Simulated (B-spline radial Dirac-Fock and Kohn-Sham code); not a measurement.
**Conversion-electron coefficients: Ac, 1850 keV**

Z = 89 (actinium), transition energy 1850 keV. Level of theory: a Dirac-Hartree-Slater potential of the neutral atom with a Latter tail (no hole, which puts coefficients of high multipoles low close above an edge), finite nucleus with surface currents; a radial finite-basis atomic code. Subshells that would emit electrons below 1 keV are left out, and so is internal pair formation.

| subshell | electron energy (keV) | E1 | E3 | E4 | E5 | M4 |
| --- | --- | --- | --- | --- | --- | --- |
| K | 1743.24 | 0.000971 | 0.00484 | 0.00827 | 0.0131 | 0.0285 |
| L1 | 1830.16 | 0.000139 | 0.000803 | 0.00149 | 0.00257 | 0.00544 |
| L2 | 1830.92 | 9.63e-06 | 0.000231 | 0.000610 | 0.00137 | 0.00103 |
| L3 | 1834.13 | 5.15e-06 | 2.28e-05 | 4.76e-05 | 0.000111 | 0.000179 |
| M1 | 1845.00 | 3.23e-05 | 0.000191 | 0.000359 | 0.000628 | 0.00132 |
| M2 | 1845.34 | 2.54e-06 | 6.21e-05 | 0.000165 | 0.000373 | 0.000281 |
| M3 | 1846.09 | 1.42e-06 | 6.40e-06 | 1.35e-05 | 3.19e-05 | 5.21e-05 |
| M4 | 1846.63 | 5.62e-09 | 5.37e-08 | 2.17e-07 | 9.71e-07 | 8.38e-07 |
| M5 | 1846.78 | 1.54e-08 | 3.70e-08 | 6.98e-08 | 1.55e-07 | 9.53e-08 |
| N1 | 1848.73 | 8.66e-06 | 5.16e-05 | 9.73e-05 | 0.000171 | 0.000359 |
| N2 | 1848.92 | 6.81e-07 | 1.67e-05 | 4.46e-05 | 0.000101 | 7.58e-05 |
| N3 | 1849.11 | 3.78e-07 | 1.72e-06 | 3.62e-06 | 8.61e-06 | 1.41e-05 |
| N4 | 1849.33 | 1.69e-09 | 1.63e-08 | 6.59e-08 | 2.96e-07 | 2.55e-07 |
| N5 | 1849.36 | 4.61e-09 | 1.11e-08 | 2.10e-08 | 4.69e-08 | 2.88e-08 |
| N6 | 1849.68 | 1.68e-12 | 6.92e-12 | 1.64e-11 | 5.14e-11 | 3.86e-11 |
| N7 | 1849.68 | 8.47e-12 | 1.62e-11 | 2.51e-11 | 4.36e-11 | 2.10e-11 |
| total |  | 0.00117 | 0.00625 | 0.0111 | 0.0186 | 0.0374 |

Question: For a pure E4 transition, what fraction of decays emits a photon?

Answer: 1/(1 + α) = 0.989 with the total α = 0.0111; the total includes the outer subshells that are not listed, and pair formation is not counted.

Values without a named source are computed, but for edge energies of neutral atoms, which are taken from tables.
